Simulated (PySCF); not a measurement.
C$_{4}$H$_{12}$F$_{2}$In$_{2}$, triplet, geometry from GFN2-xTB of the parent state (such geometries of metal compounds can be far from the true shape) (a higher spin typed on purpose: for a closed-shell molecule this is an excited state) (core potentials on In); DF-HF/def2-SVP run with PySCF.

The PySCF input:
```python
from pyscf import gto, scf

mol = gto.Mole()
mol.atom = '''
    In    1.790358    0.022370    0.004458
    In   -1.791041   -0.022269   -0.004849
    F    -0.021930    1.431875   -0.001116
    C     2.172179    0.035975    2.198586
    H     1.956269   -0.960250    2.574404
    H     1.482509    0.760454    2.622489
    H     3.200461    0.311951    2.413098
    C     2.172284    0.019434   -2.189833
    H     1.943029   -0.976018   -2.559827
    H     3.204218    0.280286   -2.405978
    H     1.492410    0.750527   -2.618288
    F     0.021578   -1.432201    0.009201
    C    -2.183980   -0.020452    2.187396
    H    -3.201346   -0.335607    2.400537
    H    -2.010964    0.988417    2.551611
    H    -1.467554   -0.710681    2.624052
    C    -2.156806   -0.035270   -2.201899
    H    -1.456678   -0.752300   -2.621489
    H    -1.947130    0.963687   -2.574164
    H    -3.180658   -0.320608   -2.425507
'''
mol.basis = 'def2-svp'
mol.ecp = {'In': 'def2-svp'}
mol.charge = 0
mol.spin = 2
mol.verbose = 4
mol.build()

mf = scf.ROHF(mol)
mf = mf.density_fit(auxbasis='def2-universal-jkfit')
mf.kernel()
mf.analyze()
```

It wrote (shortened):

```
PySCF version 2.14.0

[INPUT] verbose = 4
[INPUT] num. atoms = 20
[INPUT] num. electrons = 96
[INPUT] charge = 0
[INPUT] spin (= nelec alpha-beta = 2S) = 2
[INPUT] symmetry False subgroup None
[INPUT] Mole.unit = angstrom
[INPUT] Symbol           X                Y                Z      unit          X                Y                Z       unit  Magmom
[...]
nuclear repulsion = 697.54688611192
number of shells = 92
number of NR pGTOs = 350
number of NR cGTOs = 196
basis = def2-svp
ecp = {'In': 'def2-svp'}

******** <class 'pyscf.df.df_jk.DFROHF'> ********
method = DFROHF
initial guess = minao
damping factor = 0
level_shift factor = 0
DIIS = <class 'pyscf.scf.diis.CDIIS'>
diis_start_cycle = 1
diis_space = 8
diis_damp = 0
SCF conv_tol = 1e-09
SCF conv_tol_grad = None
SCF max_cycles = 50
direct_scf = False
num. doubly occ = 47  num. singly occ = 2
Set gradient conv threshold to 3.16228e-05
******** <class 'pyscf.df.df.DF'> ********
auxbasis = def2-universal-jkfit
init E= -691.258238014592
[...]
cycle= 1 E= -733.727048147034  delta_E= -42.5  |g|= 2.28  |ddm|= 12.2
[...]
cycle= 2 E= -734.384048854857  delta_E= -0.657  |g|= 1.85  |ddm|= 7.32

WARN: HOMO 0.112128177955457 >= LUMO 0.0729880986739564

cycle= 3 E= -735.122621580039  delta_E= -0.739  |g|= 0.715  |ddm|= 6.12
[...]
cycle= 4 E= -735.177389458217  delta_E= -0.0548  |g|= 0.478  |ddm|= 3.69
[...]
cycle= 5 E= -735.185392971628  delta_E= -0.008  |g|= 0.443  |ddm|= 4.59
[...]
cycle= 6 E= -735.214509539422  delta_E= -0.0291  |g|= 0.35  |ddm|= 4.38
[...]
cycle= 7 E= -735.202435376294  delta_E= 0.0121  |g|= 0.387  |ddm|= 4.26

WARN: HOMO 0.0372596259036208 >= LUMO 0.0347086964803131

cycle= 8 E= -735.356571747546  delta_E= -0.154  |g|= 0.152  |ddm|= 4.11
[...]
cycle= 9 E= -735.359955407864  delta_E= -0.00338  |g|= 0.133  |ddm|= 0.79
[...]
cycle= 10 E= -735.352879499642  delta_E= 0.00708  |g|= 0.131  |ddm|= 1.62
[...]
cycle= 11 E= -735.372534302982  delta_E= -0.0197  |g|= 0.0848  |ddm|= 0.766
[...]
cycle= 12 E= -735.380198267888  delta_E= -0.00766  |g|= 0.0557  |ddm|= 0.972
[...]
cycle= 13 E= -735.384507350161  delta_E= -0.00431  |g|= 0.0394  |ddm|= 0.483
[...]
cycle= 14 E= -735.385138058189  delta_E= -0.000631  |g|= 0.0314  |ddm|= 0.481
[...]
cycle= 15 E= -735.387546574209  delta_E= -0.00241  |g|= 0.0104  |ddm|= 0.478
[...]
cycle= 16 E= -735.387700181865  delta_E= -0.000154  |g|= 0.00411  |ddm|= 0.116
[...]
cycle= 17 E= -735.387711464486  delta_E= -1.13e-05  |g|= 0.00285  |ddm|= 0.0245
[...]
cycle= 18 E= -735.387725142337  delta_E= -1.37e-05  |g|= 0.00148  |ddm|= 0.0186
[...]
cycle= 19 E= -735.387728257467  delta_E= -3.12e-06  |g|= 0.000346  |ddm|= 0.0123
[...]
cycle= 20 E= -735.387728367179  delta_E= -1.1e-07  |g|= 0.000163  |ddm|= 0.00151
[...]
cycle= 21 E= -735.387728407011  delta_E= -3.98e-08  |g|= 0.000108  |ddm|= 0.000999
[...]
cycle= 22 E= -735.387728416259  delta_E= -9.25e-09  |g|= 3.78e-05  |ddm|= 0.00038
[...]
cycle= 23 E= -735.387728419616  delta_E= -3.36e-09  |g|= 3.61e-05  |ddm|= 0.000306
[...]
cycle= 24 E= -735.387728421591  delta_E= -1.97e-09  |g|= 2.99e-05  |ddm|= 0.000166
[...]
cycle= 25 E= -735.387728423658  delta_E= -2.07e-09  |g|= 2.52e-05  |ddm|= 0.000161
[...]
cycle= 26 E= -735.387728426727  delta_E= -3.07e-09  |g|= 1.66e-05  |ddm|= 0.000287
[...]
cycle= 27 E= -735.38772842845  delta_E= -1.72e-09  |g|= 6.68e-06  |ddm|= 0.000302
[...]
cycle= 28 E= -735.387728428696  delta_E= -2.46e-10  |g|= 3.66e-06  |ddm|= 0.000104
[...]
Extra cycle  E= -735.387728428709  delta_E= -1.32e-11  |g|= 2.65e-06  |ddm|= 3.21e-05
converged SCF energy = -735.387728428709
**** SCF Summaries ****
Total Energy =                        -735.387728428709465
Nuclear Repulsion Energy =             697.546886111919889
One-electron Energy =                -2553.900464048731919
Two-electron Energy =                 1120.965849508102565
Two-electron Coulomb Energy =         1197.873778039427407
DFT Exchange-Correlation Energy =      -76.907928531324842
HOMO-LUMO gap [eV] =                     2.302603849196169
**** MO energy ****
                Roothaan           | alpha              | beta
[...]
Dipole moment(X, Y, Z, Debye): -2.01527,  0.00346, -0.01262
```
